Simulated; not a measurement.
Np IV, configuration [Rn] 5f4. Method: scalar-relativistic Kohn-Sham, PBE, spin-polarised, spherical densities, point nucleus; open shells are filled with parallel spins first (spin-orbit coupling, left out, can overturn this in heavy ions); computed with a radial shooting solver on a logarithmic mesh with Libxc functionals.

Unscreened Slater integrals over Kohn-Sham orbitals (hartree). They are taken over the spin-up orbitals.

F0(5f,5f): 0.68098
F2(5f,5f): 0.33715
F4(5f,5f): 0.21886
F6(5f,5f): 0.16011
F0(5f,6p): 0.57132
F2(5f,6p): 0.26387
G2(5f,6p): 0.18597
G4(5f,6p): 0.13601
F0(5f,6s): 0.64777
G3(5f,6s): 0.21533
F0(5f,5d): 0.80820
F2(5f,5d): 0.37525
F4(5f,5d): 0.23903
G1(5f,5d): 0.43829
G3(5f,5d): 0.26997
G5(5f,5d): 0.19230
F0(6p,6p): 0.51769
F2(6p,6p): 0.28439
F0(6p,6s): 0.56299
G1(6p,6s): 0.35225
F0(6p,5d): 0.62982
F2(6p,5d): 0.21186
G1(6p,5d): 0.062973
G3(6p,5d): 0.060150
F0(6s,6s): 0.62960
F0(6s,5d): 0.73997
G2(6s,5d): 0.12967
F0(5d,5d): 1.0415
F2(5d,5d): 0.55232
F4(5d,5d): 0.37626

Derived for the open shells (J is the average intra-shell exchange parameter used in DFT+U). 5f: F4/F2 = 0.649, F6/F2 = 0.475, J = (286 F2 + 195 F4 + 250 F6)/6435 = 0.02784 hartree.

Time and hardware: the calculation behind this took 0.39 s on one thread of AMD EPYC 7R43. The host was shared with other jobs.
